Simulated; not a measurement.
Values are calculated unless marked as measured or tabulated.
Species: Po III. Configuration: [Xe] 4f13.5 5d9 6s2 6p3.5 (fractional occupations, a model configuration). Code: a radial shooting solver on a logarithmic mesh with Libxc functionals. Model: Dirac Kohn-Sham, PBE, spin-unpolarised, spherical densities, finite nucleus; open shells are shared between the two j in proportion to 2j + 1; Fermi nuclear charge, rms radius 5.5628 fm. Some entries of the table are withheld. Estimate them.

orbital,occ.,eigenvalue (eV),<r^2> (bohr^2),r(max) (bohr)
1s1/2,2,-93071.56,0.0003358,0.009480
2s1/2,2,-16814.68,0.005020,0.05549
2p1/2,2,-16172.35,0.003517,0.04041
2p3/2,4,-13716.43,0.004695,0.04836
3s1/2,2,-4109.910,0.03249,0.1562
3p1/2,2,-3817.429,0.02944,0.1453
3p3/2,4,-3265.640,0.03573,0.1612
3d3/2,4,-2784.910,(1),0.1250
3d5/2,6,-2668.392,(2),0.1293
4s1/2,2,-983.3921,0.1543,0.3499
4p1/2,2,-855.2399,0.1558,0.3470
4p3/2,4,-717.7916,0.1859,0.3790
4d3/2,4,(3),0.1909,0.3691
4d5/2,6,(4),0.2011,0.3787
4f5/2,5.78571,-211.8037,0.2122,0.3314
4f7/2,7.71429,-205.7379,0.2180,0.3357
5s1/2,2,-201.4165,0.7214,0.7503
5p1/2,2,-155.7124,0.8105,0.7816
5p3/2,4,-127.6313,0.9772,0.8546
5d3/2,3.6,-62.0713,1.405,0.9629
5d5/2,5.4,-58.2947,1.494,0.9898
6s1/2,2,-37.6153,4.012,1.708
6p1/2,1.16667,-26.3851,5.328,1.924
6p3/2,2.33333,-22.6147,6.533,2.133

Answer. 
(1) 3d3/2 <r^2> (bohr^2): 0.02715
(2) 3d5/2 <r^2> (bohr^2): 0.02885
(3) 4d3/2 eigenvalue (eV): -508.9655
(4) 4d5/2 eigenvalue (eV): -483.2462

Run time: the calculation behind this took 0.23 s of wall time on one thread (processor not recorded).
